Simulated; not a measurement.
Reactions of C2H7GaO2 (`[CH3][GaH][O]CO`).

Program: an electronic-structure code. Geometries: PBE0-D4/def2-TZVP. ΔE: electronic, gas phase. CCSD(T)/CBS is the MP2 limit (def2-TZVPP, def2-QZVPP) plus CCSD(T) − MP2 in def2-TZVPP, frozen cores. This one scheme is used for every species. For Ga outer-core shells are correlated without core-valence functions, which leaves a few kJ/mol of doubt a bond. Scalar relativity is left out up to krypton. Each species was taken in one conformer, which may not be the lowest. Close contacts that the SMILES don't draw, and that count in the energies: O···Ga 2.20 Å in `[CH3][GaH][O]CO`.

**Question.** Order these by ΔE at CCSD(T)/CBS, lowest first. (Best estimate.)
A. `[CH3][GaH][O]CO` + `N=C[SiH3]` → `[CH3][GaH]/[N]=C\[SiH3]` + `OCO`
B. `[CH3][GaH][O]CO` + `CCN` → `[CH3][GaH][CH3]` + `NCOCO`
C. `[CH3][GaH][O]CO` + `NC(=O)[SiH3]` → `[CH3][GaH][NH2]` + `O=C([SiH3])OCO`
D. `[CH3][GaH][O]CO` + `CB1CS1` → `[CH3][GaH][B]1CS1` + `COCO`
E. `[CH3][GaH][O]CO` + `O=CCO` → `[CH3][GaH][CH]=O` + `OCOCO`
F. `[CH3][GaH][O]CO` + NH₃ → `[CH3][GaH][NH2]` + `OCO`
G. `[CH3][GaH][O]CO` + `O=C=NCO` → `[CH3][GaH][N]=C=O` + `OCOCO`

**Answer.** G (-5.1 kcal/mol), C (+3.8 kcal/mol), F (+5.8 kcal/mol), A (+10.6 kcal/mol), B (+28.5 kcal/mol), E (+36.8 kcal/mol), D (+39.1 kcal/mol).

Largest T1 diagnostic: 0.016, for `NC(=O)[SiH3]`.

Wall times of runs on species here (4 to 13 atoms): PBE0-D4/def2-TZVPP single point (19 runs), 0.46 to 5.5 s each on 2 to 4 threads, plus one NVIDIA H100 GPU for one of the runs; PBE0-D4/def2-TZVP vibrational analysis (14 runs), 7.5 s to 3.7 min each on 2 to 4 threads. They ran on various AMD EPYC, Arm Neoverse and Intel Xeon processors (where recorded). Some hosts and some GPUs were shared with other jobs. The program was a development build.
